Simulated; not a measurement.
All-electron atom: Cm III in [Xe] 4f14 5d10 5f8 6s1 6p6 7p1 (not the ground configuration). Calculated with a radial shooting solver on a logarithmic mesh with Libxc functionals: Dirac Kohn-Sham, XLYP, spin-unpolarised, spherical densities, finite nucleus; open shells fill j = l - 1/2 first; Fermi nuclear charge, rms radius 5.8153 fm.

X-ray form factor f0, the Fourier transform of the density (f0(0) = 94):

| sin(theta)/lambda (1/angstrom) | f0 (electrons) |
|---|---|
| 0.05 | 92.811 |
| 0.1 | 89.741 |
| 0.15 | 85.674 |
| 0.2 | 81.196 |
| 0.25 | 76.633 |
| 0.3 | 72.216 |
| 0.4 | 64.335 |
| 0.5 | 57.839 |
| 0.6 | 52.431 |
| 0.8 | 43.855 |
| 1 | 37.399 |
| 1.25 | 31.194 |
| 1.5 | 26.201 |
| 2 | 18.990 |

The calculation behind this took 0.25 s of wall time on one thread (processor not recorded).
